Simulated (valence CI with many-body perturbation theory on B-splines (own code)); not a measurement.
Results of a calculation; reference values are marked as such.
Fl⁸¹⁺: magnetic and hyperfine properties of the levels

Method: configuration interaction combined with many-body perturbation theory (CI+MBPT): five valence electrons over a frozen Dirac-Fock core [Ar] 3d10, radial functions for each j: 9 s, 9 p, 8 d, 6 f, 3 g, 1 h, with the one-electron correlation potential Σ1 (screened to all orders), the two-electron term Σ2, the three-electron term Σ3, Breit, model QED; selected single and double excitations, second order for the rest (own B-spline code, finite nucleus).

The last digits are not significant, and no measured levels were compared; by estimate large intervals hold to a few tenths of a per cent, small ones and those within an open d or f shell to about a per cent. Among the levels kept, up to 620 cm⁻¹ of a level comes from second order outside the variational space, and about a tenth of that is noise between levels of different J, which matters for small intervals. The start configuration was taken from a lighter ion of the sequence.

A/g_I is the dipole constant over the nuclear g factor μ/I (μ in nuclear magnetons, uniformly magnetised nucleus), B/Q the quadrupole constant per barn. Both hold the static response of the core; the bare values leave it out. Large factors of s and p1/2 electrons are usually good to 5 to 10 %; those of open d and f shells near neutrality can be off by tens of per cent, and small factors of p3/2, d and f electrons come from cancelling terms and can be off by a factor of two or in sign, in half-filled shells by more. B is blank for J = 1/2, where it vanishes, and for nearly pure S terms. Energies count from the lowest level.

Levels are named by their leading jj configuration (3d3/2^4 stands for four electrons in 3d with j = 3/2), which in mixed levels can hold well under half, so a name can repeat and another be missing. Letters in brackets count levels of one name in rising energy.

| Level | E (eV) | g | A/g_I (MHz) | A/g_I bare | B/Q (MHz/b) | B/Q bare |
| --- | --- | --- | --- | --- | --- | --- |
| (4s^2 4p1/2^2 4p3/2) J=3/2 | 0.0 | 1.323 | 317000 | 304000 | 768000 | 752000 |
| (4s^2 4p1/2^2 4d3/2) J=3/2 | 307.1 | 0.781 | 173000 | 173000 | 149000 | 147000 |
| (4s^2 4p1/2^2 4d5/2) J=5/2 | 507.0 | 1.188 | 59800 | 60400 | 114000 | 111000 |
| (4s^2 4p1/2^2 4f5/2) J=5/2 | 832.3 | 0.842 | 32900 | 38300 | 23800 | 19000 |
| (4s^2 4p1/2^2 4f7/2) J=7/2 | 897.0 | 1.130 | 19200 | 21200 | 17500 | 8970 |
| (4s^2 4p1/2 4p3/2^2) J=3/2 | 1046.1 | 1.454 | -1810000 | -1780000 | 26100 | 25500 |
| (4s^2 4p1/2 4p3/2^2) J=5/2 | 1054.9 | 1.183 | 2450000 | 2390000 | 3050 | 3060 |
| (4s^2 4p1/2 4p3/2^2) J=1/2 | 1067.7 | 0.642 | 1.10e+07 | 1.07e+07 |  |  |
| (4s 4p1/2^2 4p3/2^2) J=5/2 | 1264.4 | 1.452 | 5030000 | 4910000 | 73300 | 71800 |
| (4s 4p1/2^2 4p3/2^2) J=1/2 | 1292.4 | 1.992 | 2.34e+07 | 2.29e+07 |  |  |
| (4s 4p1/2^2 4p3/2^2) J=3/2 | 1293.8 | 1.177 | -4200000 | -4100000 | -46600 | -45700 |
| (4s^2 4p1/2 4p3/2 4d3/2) J=5/2 [a] | 1350.3 | 0.957 | 1840000 | 1800000 | -64500 | -62500 |
| (4s^2 4p1/2 4p3/2 4d3/2) J=3/2 [a] | 1352.4 | 0.882 | 1760000 | 1720000 | -453000 | -443000 |
| (4s^2 4p1/2 4p3/2 4d3/2) J=1/2 [a] | 1352.5 | 0.189 | 4780000 | 4690000 |  |  |
| (4s^2 4p1/2 4p3/2 4d3/2) J=7/2 | 1360.2 | 1.002 | 1780000 | 1740000 | 906000 | 888000 |
| (4s^2 4p1/2 4p3/2 4d3/2) J=5/2 [b] | 1387.8 | 1.131 | -681000 | -667000 | 833000 | 816000 |
| (4s^2 4p1/2 4p3/2 4d3/2) J=3/2 [b] | 1392.2 | 1.179 | -110000 | -110000 | 64500 | 62400 |
| (4s^2 4p1/2 4p3/2 4d3/2) J=1/2 [b] | 1393.6 | 1.664 | 3620000 | 3520000 |  |  |
| (4s^2 4p1/2 4p3/2 4d5/2) J=7/2 [a] | 1535.6 | 1.301 | -1050000 | -1020000 | 828000 | 810000 |
| (4s^2 4p1/2 4p3/2 4d5/2) J=9/2 | 1545.9 | 1.172 | 1360000 | 1330000 | 876000 | 857000 |
| (4s^2 4p1/2 4p3/2 4d5/2) J=3/2 [a] | 1549.2 | 1.314 | -2080000 | -2030000 | -316000 | -310000 |
| (4s^2 4p1/2 4p3/2 4d5/2) J=5/2 [a] | 1552.7 | 1.097 | 2130000 | 2080000 | -557000 | -545000 |
| (4s 4p1/2^2 4p3/2 4d3/2) J=5/2 [a] | 1568.0 | 1.229 | 3800000 | 3710000 | 267000 | 261000 |
| (4s^2 4p1/2 4p3/2 4d5/2) J=5/2 [b] | 1568.2 | 1.296 | -1230000 | -1200000 | -32800 | -32200 |
| (4s 4p1/2^2 4p3/2 4d3/2) J=3/2 [a] | 1568.8 | 1.230 | 1610000 | 1570000 | 18900 | 17800 |
| (4s 4p1/2^2 4p3/2 4d3/2) J=1/2 [a] | 1569.8 | 2.248 | 1.24e+07 | 1.21e+07 |  |  |
| (4s^2 4p1/2 4p3/2 4d5/2) J=7/2 [b] | 1572.1 | 1.134 | 1680000 | 1640000 | -82400 | -80800 |
| (4s^2 4p1/2 4p3/2 4d5/2) J=3/2 [b] | 1576.9 | 0.935 | 3540000 | 3460000 | 78300 | 76500 |
| (4s 4p1/2^2 4p3/2 4d3/2) J=7/2 | 1578.4 | 1.203 | 3660000 | 3570000 | 898000 | 880000 |
| (4s^2 4p1/2 4p3/2 4d5/2) J=1/2 | 1578.6 | 1.218 | -3660000 | -3560000 |  |  |
| (4s 4p1/2^2 4p3/2 4d3/2) J=3/2 [b] | 1594.9 | 1.006 | 2030000 | 1980000 | -409000 | -400000 |
| (4s 4p1/2^2 4p3/2 4d3/2) J=5/2 [b] | 1602.0 | 0.925 | -1870000 | -1830000 | 521000 | 511000 |
| (4s 4p1/2^2 4p3/2 4d3/2) J=1/2 [b] | 1603.9 | 0.539 | 4130000 | 4040000 |  |  |
| (4s^2 4p1/2 4d3/2^2) J=5/2 | 1664.4 | 0.757 | 2240000 | 2190000 | 37300 | 36500 |
| (4s^2 4p1/2 4d3/2^2) J=1/2 | 1699.0 | 0.640 | 1.09e+07 | 1.07e+07 |  |  |
| (4s^2 4p1/2 4d3/2^2) J=3/2 | 1707.1 | 0.804 | -1980000 | -1930000 | -16400 | -16100 |
| (4s 4p1/2^2 4p3/2 4d5/2) J=9/2 | 1750.3 | 1.323 | 2820000 | 2750000 | 878000 | 859000 |
| (4s 4p1/2^2 4p3/2 4d5/2) J=5/2 [a] | 1768.3 | 1.357 | 4580000 | 4480000 | -448000 | -439000 |
| (4s 4p1/2^2 4p3/2 4d5/2) J=7/2 [a] | 1776.6 | 1.253 | 1120000 | 1090000 | 489000 | 478000 |
| (4s 4p1/2^2 4p3/2 4d5/2) J=3/2 [a] | 1779.7 | 1.107 | -3080000 | -3000000 | -442000 | -432000 |

Time and hardware: the run behind this needed 4 min of wall time on one thread of Arm Neoverse V1. The host was shared with other jobs, which can slow a run.
